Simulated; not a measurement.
Geometry (Å), basis def2-TZVP:
```xyz
6

Si    -1.08891    -0.21278     0.02477
P      1.05317     0.06096    -0.54409
H     -1.66558     0.85662    -0.85467
H     -1.07386     0.60564     1.28408
H      1.30800    -1.28032    -0.72893
H      1.50263    -0.01536     0.74820
```

Output of a run of the program:

```
WARN dft: RAYON_NUM_THREADS=1 ignored (pool sized by the plan → 1); use --threads N
Functional definition: B3LYP
integrals: 0.03 GiB planned
719 factors; their error is unknown
mean field: 0.26 GiB planned
mean field evaluation 1: about -17232.4091 eV, gradient 1.3e1 eV
mean field evaluation 2: about -17232.5920 eV, gradient 1.1e1 eV
mean field evaluation 4: about -17233.1177 eV, gradient 4.6e-1 eV
mean field evaluation 8: about -17233.1495 eV, gradient 8.4e-2 eV
mean field -17233.14946285 eV, -633.3065617116 hartree, gradient 6.7e-5 eV, S^2 0.000000; 0 other end points of the search recorded, 0 dependent functions left out
the calculation of the forces begins
reference -17233.14969400 eV, -633.3065702060 hartree; 17, 17 occupied and 81, 81 virtual orbitals, 719 factors
relax step   1: F+E_penalty+E_count = -17233.38156420 eV  Δ(F+E_penalty+E_count) = +0.000e0 eV  max|allowed force component| = 1.505e0 eV/Å  Δτ_max = 0.0000 Å  (24 SCF iters, accepted)
these checks for a lower state are left out or cut short: starts, cluster_reference, orbital_swaps, neighbouring_geometries, increment
integrals: 0.03 GiB planned
719 factors; their error is unknown
mean field: 0.26 GiB planned
mean field evaluation 16: about -17233.1202 eV, gradient 7.8e0 eV
mean field -17233.32460593 eV, -633.3129981010 hartree, gradient 1.3e-5 eV, S^2 0.000000; 0 other end points of the search recorded, 0 dependent functions left out
the calculation of the forces begins
reference -17233.32484201 eV, -633.3130067769 hartree; 17, 17 occupied and 81, 81 virtual orbitals, 719 factors
relax step   2: F+E_penalty+E_count = -17233.54977060 eV  Δ(F+E_penalty+E_count) = -1.682e-1 eV  max|allowed force component| = 5.873e-1 eV/Å  Δτ_max = 0.1826 Å  (25 SCF iters, accepted)
these checks for a lower state are left out or cut short: starts, cluster_reference, orbital_swaps, neighbouring_geometries, increment
integrals: 0.03 GiB planned
719 factors; their error is unknown
mean field: 0.26 GiB planned
mean field -17233.35194844 eV, -633.3140029196 hartree, gradient 1.9e-5 eV, S^2 0.000000; 0 other end points of the search recorded, 0 dependent functions left out
the calculation of the forces begins
reference -17233.35217943 eV, -633.3140114085 hartree; 17, 17 occupied and 81, 81 virtual orbitals, 719 factors
relax step   3: F+E_penalty+E_count = -17233.57997823 eV  Δ(F+E_penalty+E_count) = -3.021e-2 eV  max|allowed force component| = 3.105e-1 eV/Å  Δτ_max = 0.1629 Å  (27 SCF iters, accepted)
these checks for a lower state are left out or cut short: starts, cluster_reference, orbital_swaps, neighbouring_geometries, increment
integrals: 0.03 GiB planned
719 factors; their error is unknown
mean field: 0.26 GiB planned
mean field evaluation 32: about -17233.3827 eV, gradient 7.8e-2 eV
mean field -17233.38276089 eV, -633.3151352562 hartree, gradient 6.7e-6 eV, S^2 0.000000; 0 other end points of the search recorded, 0 dependent functions left out
the calculation of the forces begins
reference -17233.38299349 eV, -633.3151438041 hartree; 17, 17 occupied and 81, 81 virtual orbitals, 719 factors
relax step   4: F+E_penalty+E_count = -17233.60953391 eV  Δ(F+E_penalty+E_count) = -2.956e-2 eV  max|allowed force component| = 5.354e-2 eV/Å  Δτ_max = 0.0933 Å  (26 SCF iters, accepted)
these checks for a lower state are left out or cut short: starts, cluster_reference, orbital_swaps, neighbouring_geometries, increment
integrals: 0.03 GiB planned
719 factors; their error is unknown
mean field: 0.26 GiB planned
mean field -17233.38373244 eV, -633.3151709603 hartree, gradient 4.5e-6 eV, S^2 0.000000; 0 other end points of the search recorded, 0 dependent functions left out
the calculation of the forces begins
reference -17233.38396505 eV, -633.3151795084 hartree; 17, 17 occupied and 81, 81 virtual orbitals, 719 factors
relax step   5: F+E_penalty+E_count = -17233.61020740 eV  Δ(F+E_penalty+E_count) = -6.735e-4 eV  max|allowed force component| = 1.399e-2 eV/Å  Δτ_max = 0.0123 Å  (26 SCF iters, accepted)
these checks for a lower state are left out or cut short: starts, cluster_reference, orbital_swaps, neighbouring_geometries, increment
integrals: 0.03 GiB planned
719 factors; their error is unknown
[...]
these checks for a lower state are left out or cut short: starts, cluster_reference, orbital_swaps, neighbouring_geometries, increment
integrals: 0.03 GiB planned
719 factors; their error is unknown
mean field: 0.26 GiB planned
mean field -17233.39348158 eV, -633.3155292346 hartree, gradient 1.7e-5 eV, S^2 0.000000; 0 other end points of the search recorded, 0 dependent functions left out
the calculation of the forces begins
reference -17233.39371573 eV, -633.3155378392 hartree; 17, 17 occupied and 81, 81 virtual orbitals, 719 factors
relax step  16: F+E_penalty+E_count = -17233.62048305 eV  Δ(F+E_penalty+E_count) = -1.069e-3 eV  max|allowed force component| = 1.132e-2 eV/Å  Δτ_max = 0.0237 Å  (25 SCF iters, accepted)
these checks for a lower state are left out or cut short: starts, cluster_reference, orbital_swaps, neighbouring_geometries, increment
integrals: 0.03 GiB planned
719 factors; their error is unknown
mean field: 0.26 GiB planned
mean field -17233.39365889 eV, -633.3155357505 hartree, gradient 1.8e-5 eV, S^2 0.000000; 0 other end points of the search recorded, 0 dependent functions left out
the calculation of the forces begins
reference -17233.39389324 eV, -633.3155443625 hartree; 17, 17 occupied and 81, 81 virtual orbitals, 719 factors
relax step  17: F+E_penalty+E_count = -17233.62068348 eV  Δ(F+E_penalty+E_count) = -2.004e-4 eV  max|allowed force component| = 6.173e-2 eV/Å  Δτ_max = 0.0363 Å  (25 SCF iters, accepted)
these checks for a lower state are left out or cut short: starts, cluster_reference, orbital_swaps, neighbouring_geometries, increment
integrals: 0.03 GiB planned
719 factors; their error is unknown
mean field: 0.26 GiB planned
mean field evaluation 128: about -17233.3631 eV, gradient 1.1e-1 eV
mean field -17233.39380062 eV, -633.3155409591 hartree, gradient 1.6e-5 eV, S^2 0.000000; 0 other end points of the search recorded, 0 dependent functions left out
the calculation of the forces begins
reference -17233.39403497 eV, -633.3155495711 hartree; 17, 17 occupied and 81, 81 virtual orbitals, 719 factors
relax step  18: F+E_penalty+E_count = -17233.62079241 eV  Δ(F+E_penalty+E_count) = -1.089e-4 eV  max|allowed force component| = 4.146e-2 eV/Å  Δτ_max = 0.0029 Å  (20 SCF iters, accepted)
these checks for a lower state are left out or cut short: starts, cluster_reference, orbital_swaps, neighbouring_geometries, increment
integrals: 0.03 GiB planned
719 factors; their error is unknown
mean field: 0.26 GiB planned
mean field -17233.39401307 eV, -633.3155487664 hartree, gradient 2.4e-5 eV, S^2 0.000000; 0 other end points of the search recorded, 0 dependent functions left out
the calculation of the forces begins
reference -17233.39424751 eV, -633.3155573817 hartree; 17, 17 occupied and 81, 81 virtual orbitals, 719 factors
relax step  19: F+E_penalty+E_count = -17233.62099961 eV  Δ(F+E_penalty+E_count) = -2.072e-4 eV  max|allowed force component| = 2.646e-3 eV/Å  Δτ_max = 0.0154 Å  (25 SCF iters, accepted)
these checks for a lower state are left out or cut short: starts, cluster_reference, orbital_swaps, neighbouring_geometries, increment
integrals: 0.03 GiB planned
719 factors; their error is unknown
mean field: 0.26 GiB planned
mean field -17233.39420857 eV, -633.3155559507 hartree, gradient 1.8e-5 eV, S^2 0.000000; 0 other end points of the search recorded, 0 dependent functions left out
the calculation of the forces begins
reference -17233.39444327 eV, -633.3155645759 hartree; 17, 17 occupied and 81, 81 virtual orbitals, 719 factors
relax step  20: F+E_penalty+E_count = -17233.62113648 eV  Δ(F+E_penalty+E_count) = -1.369e-4 eV  max|allowed force component| = 4.253e-3 eV/Å  Δτ_max = 0.0266 Å  (25 SCF iters, accepted)
these checks for a lower state are left out or cut short: starts, cluster_reference, orbital_swaps, neighbouring_geometries, increment
integrals: 0.03 GiB planned
719 factors; their error is unknown
mean field: 0.26 GiB planned
mean field -17233.39419841 eV, -633.3155555775 hartree, gradient 1.9e-5 eV, S^2 0.000000; 0 other end points of the search recorded, 0 dependent functions left out
the calculation of the forces begins
reference -17233.39443356 eV, -633.3155642192 hartree; 17, 17 occupied and 81, 81 virtual orbitals, 719 factors
relax step  21: F+E_penalty+E_count = -17233.62114763 eV  Δ(F+E_penalty+E_count) = -1.115e-5 eV  max|allowed force component| = 5.160e-2 eV/Å  Δτ_max = 0.0543 Å  (24 SCF iters, accepted)
these checks for a lower state are left out or cut short: starts, cluster_reference, orbital_swaps, neighbouring_geometries, increment
integrals: 0.03 GiB planned
719 factors; their error is unknown
mean field: 0.26 GiB planned
mean field evaluation 160: about -17233.3944 eV, gradient 1.9e-5 eV
mean field -17233.39435918 eV, -633.3155614857 hartree, gradient 1.9e-5 eV, S^2 0.000000; 0 other end points of the search recorded, 0 dependent functions left out
the calculation of the forces begins
reference -17233.39459456 eV, -633.3155701358 hartree; 17, 17 occupied and 81, 81 virtual orbitals, 719 factors
relax step  22: F+E_penalty+E_count = -17233.62123953 eV  Δ(F+E_penalty+E_count) = -9.190e-5 eV  max|allowed force component| = 9.957e-3 eV/Å  Δτ_max = 0.0058 Å  (21 SCF iters, accepted)
these checks for a lower state are left out or cut short: starts, cluster_reference, orbital_swaps, neighbouring_geometries, increment
integrals: 0.03 GiB planned
719 factors; their error is unknown
mean field: 0.26 GiB planned
mean field -17233.39429393 eV, -633.3155590879 hartree, gradient 1.3e-5 eV, S^2 0.000000; 0 other end points of the search recorded, 0 dependent functions left out
the calculation of the forces begins
reference -17233.39452911 eV, -633.3155677303 hartree; 17, 17 occupied and 81, 81 virtual orbitals, 719 factors
relax step  23: F+E_penalty+E_count = -17233.62127566 eV  Δ(F+E_penalty+E_count) = -3.613e-5 eV  max|allowed force component| = 2.677e-3 eV/Å  Δτ_max = 0.0060 Å  (21 SCF iters, accepted)
these checks for a lower state are left out or cut short: starts, cluster_reference, orbital_swaps, neighbouring_geometries, increment
integrals: 0.03 GiB planned
719 factors; their error is unknown
mean field: 0.26 GiB planned
mean field -17233.39432338 eV, -633.3155601698 hartree, gradient 2.2e-5 eV, S^2 0.000000; 0 other end points of the search recorded, 0 dependent functions left out
the calculation of the forces begins
reference -17233.39455860 eV, -633.3155688141 hartree; 17, 17 occupied and 81, 81 virtual orbitals, 719 factors
relax step  24: F+E_penalty+E_count = -17233.62127922 eV  Δ(F+E_penalty+E_count) = -3.557e-6 eV  max|allowed force component| = 2.927e-4 eV/Å  Δτ_max = 0.0024 Å  (20 SCF iters, accepted)
these checks for a lower state are left out or cut short: starts, cluster_reference, orbital_swaps, neighbouring_geometries, increment
integrals: 0.03 GiB planned
719 factors; their error is unknown
mean field: 0.26 GiB planned
mean field -17233.39433906 eV, -633.3155607462 hartree, gradient 2.3e-5 eV, S^2 0.000000; 0 other end points of the search recorded, 0 dependent functions left out
the calculation of the forces begins
reference -17233.39457434 eV, -633.3155693926 hartree; 17, 17 occupied and 81, 81 virtual orbitals, 719 factors
relax step  25: F+E_penalty+E_count = -17233.62128316 eV  Δ(F+E_penalty+E_count) = -3.939e-6 eV  max|allowed force component| = 1.807e-3 eV/Å  Δτ_max = 0.0062 Å  (20 SCF iters, accepted)
these checks for a lower state are left out or cut short: starts, cluster_reference, orbital_swaps, neighbouring_geometries, increment
integrals: 0.03 GiB planned
719 factors; their error is unknown
mean field: 0.26 GiB planned
mean field -17233.39434180 eV, -633.3155608469 hartree, gradient 2.5e-5 eV, S^2 0.000000; 0 other end points of the search recorded, 0 dependent functions left out
the calculation of the forces begins
reference -17233.39457714 eV, -633.3155694955 hartree; 17, 17 occupied and 81, 81 virtual orbitals, 719 factors
relax step  26: F+E_penalty+E_count = -17233.62128595 eV  Δ(F+E_penalty+E_count) = -2.797e-6 eV  max|allowed force component| = 2.963e-3 eV/Å  Δτ_max = 0.0087 Å  (25 SCF iters, accepted)
these checks for a lower state are left out or cut short: starts, cluster_reference, orbital_swaps, neighbouring_geometries, increment
integrals: 0.03 GiB planned
719 factors; their error is unknown
mean field: 0.26 GiB planned
mean field -17233.39433974 eV, -633.3155607711 hartree, gradient 6.8e-6 eV, S^2 0.000000; 0 other end points of the search recorded, 0 dependent functions left out
the calculation of the forces begins
reference -17233.39457509 eV, -633.3155694200 hartree; 17, 17 occupied and 81, 81 virtual orbitals, 719 factors
relax step  27: F+E_penalty+E_count = -17233.62128685 eV  Δ(F+E_penalty+E_count) = -8.971e-7 eV  max|allowed force component| = 1.696e-3 eV/Å  Δτ_max = 0.0033 Å  (21 SCF iters, accepted)
integrals: 0.03 GiB planned
719 factors; their error is unknown
mean field: 0.26 GiB planned
mean field evaluation 192: about -17233.3633 eV, gradient 7.5e-2 eV
mean field -17233.39433974 eV, -633.3155607711 hartree, gradient 7.2e-6 eV, S^2 0.000000; 1 other end points of the search recorded, 0 dependent functions left out
the calculation of the forces begins
reference -17233.39457509 eV, -633.3155694200 hartree; 17, 17 occupied and 81, 81 virtual orbitals, 719 factors
Total energy: -17233.62152220 eV, -633.3239095727 hartree
Atom 0 at    -1.179364    -0.227831     0.293664 Å, force     0.000091     0.001696    -0.000154 eV/Å
Atom 1 at     1.109137     0.163184    -0.280980 Å, force     0.000440    -0.001534     0.000491 eV/Å
Atom 2 at    -1.660148     0.502669    -0.976298 Å, force     0.000241    -0.000482     0.000585 eV/Å
Atom 3 at    -1.224255     1.059906     1.140757 Å, force     0.000440    -0.001530    -0.000973 eV/Å
Atom 4 at     1.294620    -0.995657    -1.094845 Å, force    -0.000761     0.001228     0.001019 eV/Å
Atom 5 at     1.695465    -0.487513     0.847059 Å, force    -0.000450     0.000622    -0.000969 eV/Å
Dipole moment:     0.491084    -0.032413    -0.092866 e Å
```

Q: Write an input that produces this run.

A: Several could match; the one computed here: 
Input:
```yaml
crystal:
  periodic: [false, false, false]
  atoms:
    - {symbol: Si, position_ang: [-1.08890839, -0.21278058, 0.02477005]}
    - {symbol: P, position_ang: [1.05317024, 0.06095810, -0.54409079]}
    - {symbol: H, position_ang: [-1.66558030, 0.85662238, -0.85467494]}
    - {symbol: H, position_ang: [-1.07386201, 0.60564046, 1.28408181]}
    - {symbol: H, position_ang: [1.30800043, -1.28032079, -0.72892917]}
    - {symbol: H, position_ang: [1.50263450, -0.01536207, 0.74819942]}
basis:
  gaussian:
    orbitals: def2-TZVP
hamiltonian:
  xc: b3lyp
  dispersion: d3bj
total_charge: -1
relax: {f_tol: 0.002, max_steps: 150}
```
